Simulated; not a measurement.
Reactions of C2H6N2, SMILES `NC=CN`.

Calculated with an electronic-structure code (gas phase, PBE0-D4/def2-TZVP geometries, no zero-point term in ΔE). CCSD(T)/CBS is the MP2 limit (def2-TZVPP, def2-QZVPP) plus CCSD(T) − MP2 in def2-TZVPP, frozen cores. This one scheme is used for every species, atoms too. Double bonds are as drawn, so ΔE can hold a change between cis and trans. DFT in def2-TZVPP. B3LYP here is the variant with VWN-RPA as its local correlation; programs differ in this. Open shells (•) are unrestricted, without spin–orbit coupling. Spin–orbit coupling would lower the free atoms: a little for C. def2 core potentials past Kr. For I, Sn outer-core shells are correlated without core-valence functions, so the limit isn't a true one: a few kJ/mol of doubt a bond, and 10 to 20 or more in all where bonds break to atoms. One conformer a species, not always the lowest.

```csv
reaction,B3LYP-D4 (kcal/mol)
`N/C=C\N` + `[SiH3]I` → `N/C=C\[SiH2]I` + NH₃,-19.7
`N/C=C\N` → 2 C• + 6 H• + 2 N•,914.4
`N/C=C\N` + `[SnH4]` → `N/C=[CH]/[SnH3]` + NH₃,-9.8
`N/C=C\N` + `[CH3][AlH2]` → `N/C=C/[CH2][AlH2]` + NH₃,-6.8
`N/C=C\N` + H₂S → `N/C=C\S` + NH₃,-6.2
```

Give the CCSD(T)/CBS values in the same order. (Estimate.)

The calculation gave: -19.7, 906.2, -12.7, -8.0, -6.1 kcal/mol.

Largest T1 diagnostic: 0.013, for `[SnH4]`.

Wall-clock times of runs on species here (3 to 13 atoms): PBE0-D4/def2-TZVPP single point (10 runs), 0.25 to 4.7 s each; PBE0-D4/def2-TZVP vibrational analysis (8 runs), 2.9 s to 2.7 min each. They ran on 2 to 4 threads of various AMD EPYC, Arm Neoverse and Intel Xeon processors (where recorded). Some hosts were shared, so the times are rough. The program was a development build.
